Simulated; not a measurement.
Reactions of H4MgO2Si (`[OH][Mg][O][SiH3]`).

Program: an electronic-structure code. Geometries: PBE0-D4/def2-TZVP. ΔE: electronic, gas phase. CCSD(T)/CBS is the MP2 limit (def2-TZVPP, def2-QZVPP) plus CCSD(T) − MP2 in def2-TZVPP, frozen cores. This one scheme is used for every species. Functionals use def2-TZVPP. Elements past krypton have def2 core potentials. For Br, Ge, In, Mg outer-core shells are correlated without core-valence functions, which leaves a few kJ/mol of doubt a bond. Scalar relativity is left out up to krypton. Each species was taken in one conformer, which may not be the lowest.

```csv
reaction,r2SCAN-D4 (kJ/mol),MP2/CBS(def2) (kJ/mol)
`[OH][Mg][O][SiH3]` + `[SiH3]C1=CN1` → `[SiH3]C1=CN1[SiH3]` + `[OH][Mg][OH]`,95,94
`[OH][Mg][O][SiH3]` + HBr → `[OH][Mg][Br]` + `O[SiH3]`,-58,-52
`[OH][Mg][O][SiH3]` + `O[SiH3]` → `[SiH3][O][Mg][O][SiH3]` + H₂O,-34,-42
`[OH][Mg][O][SiH3]` + `[OH][Ge][F]` → `[F][Ge][O][SiH3]` + `[OH][Mg][OH]`,28,26
`[OH][Mg][O][SiH3]` + `[CH3][Al]([OH])[OH]` → `[CH3][Al]([OH])[O][SiH3]` + `[OH][Mg][OH]`,11,13
`[OH][Mg][O][SiH3]` + CH₄ → `[CH3][Mg][OH]` + `O[SiH3]`,173,176
`[OH][Mg][O][SiH3]` + `[OH][In]([OH])[SH]` → `[OH][In]([SH])[O][SiH3]` + `[OH][Mg][OH]`,20,17
`[OH][Mg][O][SiH3]` + `[OH][Al]([F])[F]` → `[F][Al]([F])[O][SiH3]` + `[OH][Mg][OH]`,17,17
`[OH][Mg][O][SiH3]` + H₂ → `[OH][MgH]` + `O[SiH3]`,134,149
`[OH][Mg][O][SiH3]` + `[CH3][In]([OH])[F]` → `[CH3][In]([F])[O][SiH3]` + `[OH][Mg][OH]`,18,16
```

Give the CCSD(T)/CBS values in the same order. (Best estimate.)

The calculation gave: 99, -51, -43, 28, 13, 172, 18, 17, 138, 17 kJ/mol.

Largest T1 diagnostic: 0.016, for `[OH][In]([OH])[SH]`.

Wall-clock times of runs on species here (2 to 12 atoms): PBE0-D4/def2-TZVPP single point (23 runs), 0.05 to 9.5 s each on 2 to 4 threads; PBE0-D4/def2-TZVP vibrational analysis (22 runs), 0.15 s to 3.1 min each on 2 to 4 threads, plus one NVIDIA H100 GPU for one of the runs. They ran on various AMD EPYC, Arm Neoverse and Intel Xeon processors (where recorded). Some hosts and some GPUs were shared, and the program was a development build.
